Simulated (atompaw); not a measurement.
Scattering properties, PAW (atompaw) potential for Zr

```
Element                 : Zr
Generator               : atompaw 4.2.0.5
Type                    : PAW
Functional              : PBEsol
Relativity              : scalar-relativistic
Frozen core             : [Ar] 3d10 4s2
Valence charge          : 10
Reference configuration : 4p6 4d2 5s2 5p0
Partial waves           : 5s (bound): rc 3.00 bohr; 5s channel at 0.35 Ry: rc 3.00 bohr; 4p (bound): rc 2.15 bohr; 5p (bound, empty): rc 2.50 bohr; 4d (bound): rc 3.00 bohr; 4d channel at 0.55 Ry: rc 3.00 bohr; 4f channel at 0.2 Ry: rc 2.85 bohr; 4f channel at 1.55 Ry: rc 2.85 bohr
Local potential         : troulliermartins scheme with l = 4 at 0 Ry, radius 2.20 bohr
Core correction         : smooth core density matched at 1.42 bohr
Augmentation charge     : besselshape compensation charge, radius 2.85 bohr; PAW radius 3.00 bohr; waves and projectors: custom polynom vanderbiltortho
```

The phase is arctan(r·u′/u) with u = r·R(r), unwrapped; energies in Ry, scanned from -4 to 5 Ry. A pole is an energy at which the radial function vanishes at the test radius. The pseudo phase is shifted by a multiple of π to meet the all-electron one at the reference energy, and phase errors are pseudo minus all-electron; the curves can meet again beyond the range given. Levels narrower than the energy grid can be missing from the lists of poles.

```tsv
channel	radius (bohr)	reference energy (Ry)	poles, all-electron	poles, pseudo	unbroken range about the reference energy with phases within 0.05 rad	phase error 1 Ry above the reference energy (rad)
s	3.02	-0.33	-3.98, 1.66	1.65	-3.9 to 3.5	-0.000
p	3.02	-0.11	-2.33, 2.66	-2.33, 2.37	below 2.8	-0.015
d	3.02	-0.27	0.13, 4.54	0.13, 4.65	the whole range	+0.000
f	3.02	0.20	2.48	2.49	below 3.9	+0.000
```

Note: ghost state, extra bound levels that the all-electron valence spectrum of the same l lacks: s at -85.7 eV. A true bound ghost makes a file unfit for plane-wave use.

Phases in the s channel:

| E (Ry) | all-electron | pseudo |
| --- | --- | --- |
| -4.00 | -1.434 | -1.752 |
| -3.76 | -1.738 | -1.759 |
| -3.52 | -1.758 | -1.768 |
| -3.28 | -1.771 | -1.777 |
| -3.04 | -1.784 | -1.788 |
| -2.80 | -1.797 | -1.800 |
| -2.56 | -1.813 | -1.815 |
| -2.32 | -1.831 | -1.833 |
| -2.08 | -1.853 | -1.855 |
| -1.84 | -1.881 | -1.882 |
| -1.60 | -1.917 | -1.918 |
| -1.36 | -1.967 | -1.968 |
| -1.12 | -2.040 | -2.040 |
| -0.88 | -2.156 | -2.156 |
| -0.64 | -2.363 | -2.363 |
| -0.40 | -2.776 | -2.776 |
| -0.16 | -3.463 | -3.463 |
| 0.08 | -4.022 | -4.022 |
| 0.32 | -4.307 | -4.307 |
| 0.56 | -4.459 | -4.459 |
| 0.80 | -4.550 | -4.550 |
| 1.04 | -4.612 | -4.612 |
| 1.28 | -4.658 | -4.658 |
| 1.52 | -4.694 | -4.695 |
| 1.76 | -4.724 | -4.726 |
| 2.00 | -4.751 | -4.753 |
| 2.24 | -4.777 | -4.780 |
| 2.48 | -4.802 | -4.807 |
| 2.72 | -4.828 | -4.836 |
| 2.96 | -4.856 | -4.869 |
| 3.20 | -4.889 | -4.912 |
| 3.44 | -4.930 | -4.969 |
| 3.68 | -4.983 | -5.059 |
| 3.92 | -5.059 | -5.224 |
| 4.16 | -5.178 | -5.617 |
| 4.40 | -5.394 | -6.542 |
| 4.64 | -5.837 | -7.243 |
| 4.88 | -6.562 | -7.510 |

The atompaw run behind this needed 17 s of wall time on one thread (processor not recorded).
